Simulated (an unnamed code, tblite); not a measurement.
Removing and adding an electron: mer-MnCl3(THF)3 (C₁₂H₂₄Cl₃MnO₃). Charge 0, multiplicity 5. Geometry: PBE-D4/def2-SVP. The unnamed code, gas phase; energy differences of separate SCF runs; the oxidised species is a quartet (the sextet lies 0.19 eV higher at PBE0-D4/def2-TZVP); the reduced species is a sextet (the quartet lies 1.40 eV higher at PBE0-D4/def2-TZVP).

```xyz
43

Mn    0.4316    0.2597    0.2681
Cl   -0.3742    0.1779    2.3920
Cl    0.9982    0.3563   -1.9454
Cl    2.4686    0.8745    0.9419
O    -1.4266   -0.3935   -0.3579
C    -1.6228   -1.4681   -1.3234
C    -3.1202   -1.7660   -1.2688
C    -3.7161   -0.4165   -0.8404
C    -2.6965    0.0643    0.1830
H    -0.9737   -2.3135   -1.0228
H    -1.2805   -1.0901   -2.3085
H    -3.5070   -2.1308   -2.2403
H    -3.3385   -2.5401   -0.5038
H    -3.7613    0.2818   -1.7024
H    -4.7339   -0.5009   -0.4122
H    -2.6220    1.1607    0.3049
H    -2.8367   -0.3942    1.1848
O    -0.5255    2.4036    0.1531
C    -0.5298    3.1419   -1.0846
C     0.7950    3.9102   -1.0731
C     1.0574    4.1563    0.4373
C    -0.0431    3.3415    1.1438
H    -1.4091    3.8289   -1.0836
H    -0.6239    2.4083   -1.9062
H     1.5851    3.2645   -1.5032
H     0.7427    4.8437   -1.6669
H     2.0569    3.7794    0.7241
H     0.9973    5.2282    0.7109
H     0.2964    2.7494    2.0129
H    -0.8975    3.9857    1.4533
O     1.0814   -1.9873    0.3365
C     1.1815   -2.6089    1.6510
C     2.3055   -3.6345    1.5345
C     3.2341   -2.9554    0.5189
C     2.2350   -2.3663   -0.4691
H     0.1907   -3.0360    1.9065
H     1.4169   -1.8172    2.3920
H     2.7879   -3.8367    2.5113
H     1.9270   -4.5991    1.1335
H     3.8029   -2.1347    1.0035
H     3.9535   -3.6470    0.0383
H     2.5915   -1.4640   -1.0003
H     1.9016   -3.1159   -1.2233
```

The xTB rows come from tblite. B3LYP takes the VWN-RPA correlation. HSE06 is defined as in plane-wave codes, on full-range PBE exchange. Single mean-field runs in def2-TZVP are fitted with def2-universal-jkfit.

| level | −HOMO (eV) | vertical IE (eV) | −LUMO (eV) | vertical EA (eV) | HOMO–LUMO gap (eV) | IE − EA (eV) | remarks |
| --- | --- | --- | --- | --- | --- | --- | --- |
| GFN1-xTB | – | 12.51 | – | 6.96 | – | 5.55 | – |
| GFN2-xTB | – | 10.95 | – | 5.00 | – | 5.95 | – |
| LDA (SPW92)/def2-TZVP | 5.25 | 7.53 | 4.20 | 1.59 | 1.05 | 5.94 | HOMO above zero (-1 sextet), spin-contaminated (⟨S²⟩ 4.03) (+1 quartet) |
| PBE-D4/def2-TZVP | 5.20 | – | 3.99 | 1.48 | 1.20 | – | HOMO above zero (-1 sextet) |
| r2SCAN-D4/def2-TZVP | 5.79 | – | 4.29 | 1.81 | 1.49 | – | HOMO above zero (-1 sextet) |
| B3LYP-D4/def2-TZVP | 6.92 | – | 3.65 | 2.06 | 3.27 | – | – |
| PBE0-D4/def2-TZVP | 7.21 | – | 3.62 | 2.20 | 3.59 | – | – |
| HSE06-D4/def2-TZVP | 6.81 | – | 3.99 | 2.18 | 2.82 | – | – |

Run but left out: PBE-D4/def2-TZVP, r2SCAN-D4/def2-TZVP, B3LYP-D4/def2-TZVP, PBE0-D4/def2-TZVP, HSE06-D4/def2-TZVP (charge +1 quartet: ⟨S²⟩ 4.05 to 4.51, where a pure state has 3.75).   A HOMO above zero means that the electron is unbound at that level or that self-interaction error raises the level; the energy of removing that electron tells which. HOMO and LUMO are the levels of the spin that leaves or enters (xTB has no such levels and no spin-polarisation term). Other spin states of the ions may lie lower, which would lower the ionisation energy or raise the affinity. Raw xTB energy differences between charge states are shifted by several eV; the methods need an empirical correction for them. Sets without diffuse functions give affinities that are too small.

Time and hardware: timed runs behind this (inputs of 43 atoms) on AMD EPYC 7R13. Among them: PBE-D4/def2-TZVP single point in the unnamed code (2 runs), 7.5 to 8.5 s each on one NVIDIA H100 GPU, with 2 threads; B3LYP-D4/def2-TZVP single point in the unnamed code (2 runs), 8.5 to 9.5 s each on one NVIDIA H100 GPU, with 2 threads; PBE0-D4/def2-TZVP single point in the unnamed code (2 runs), 9 to 12 s each on one NVIDIA H100 GPU, with 2 threads; r2SCAN-D4/def2-TZVP single point in the unnamed code (2 runs), 9.1 to 13 s each on one NVIDIA H100 GPU, with 2 threads. The hosts and some GPUs were shared with other jobs. The unnamed code was a development build.
